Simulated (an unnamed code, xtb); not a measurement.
## Two isomers of C5H10Si

We compare I, `C#CC(C)(C)[SiH3]`, a singlet, with II, `C#C[C@@H]([SiH3])CC`, a singlet. Both are isolated molecules in the gas phase, relaxed with PBE0-D3(BJ)/def2-SVP; each stands in its lowest conformer found.

Quicker runs give these differences E(II) − E(I): GFN2-xTB +0.018 eV; HF/STO-3G −0.083 eV (at GFN2-xTB geometries); r2SCAN-D4/def2-SVP −0.020 eV (at GFN2-xTB geometries).

Problem. Which of the two would you expect CCSD(T)/def2-SVP + ΔMP2/def2-TZVPP electronic energies to favour?

Solution. Too close to call at this level: CCSD(T)/def2-SVP + ΔMP2/def2-TZVPP gives E(II) − E(I) = +0.013 eV.

How the difference moves with the method:

```tsv
level	geometry	E(II) − E(I) (eV)	departure from the last row (eV)	job, with rough time for the two
GFN2-xTB	GFN2-xTB	+0.018	+0.005	optimisation
HF/STO-3G	GFN2-xTB	−0.083	−0.097	single point, 0.86 s
r2SCAN-D4/def2-SVP	GFN2-xTB	−0.020	−0.033	single point, 6.3 s
PBE0-D3(BJ)/def2-SVP	PBE0-D3(BJ)/def2-SVP	−0.029	−0.042	optimisation, 87 s
HF/def2-SVP	PBE0-D3(BJ)/def2-SVP	−0.074	−0.087	part of the CCSD(T) run
MP2/def2-SVP	PBE0-D3(BJ)/def2-SVP	+0.026	+0.013	part of the CCSD(T) run
CCSD(T)/def2-SVP	PBE0-D3(BJ)/def2-SVP	+0.008	−0.005	single point
CCSD(T)/def2-SVP + ΔMP2/def2-TZVPP	PBE0-D3(BJ)/def2-SVP	+0.013		single point, 88 s
```

As drawn, both hold the same kinds of bond in the same numbers. Structure I has 2 methyl groups, II 1.

The largest departure from CCSD(T)/def2-SVP + ΔMP2/def2-TZVPP is that of HF/STO-3G, 0.097 eV. The last row adds to CCSD(T) the change of the MP2 difference between the two basis sets, here +0.005 eV.

With thermal terms from frequencies at re-optimised GFN2-xTB minima (ideal gas, soft modes damped towards free rotors, one conformer each, 298.15 K, 1 atm): the zero-point term adds +0.014 eV; ΔH is +0.023 and ΔG +0.013 eV.

The correlated steps freeze 10 core orbitals. Mirror images aren't counted in ΔG. Programs: unnamed code, xtb 6.7.1; the last row on 2 threads of Intel(R) Xeon(R) Platinum 8259CL CPU @ 2.50GHz (Skylake/Cascade Lake) on a shared host.
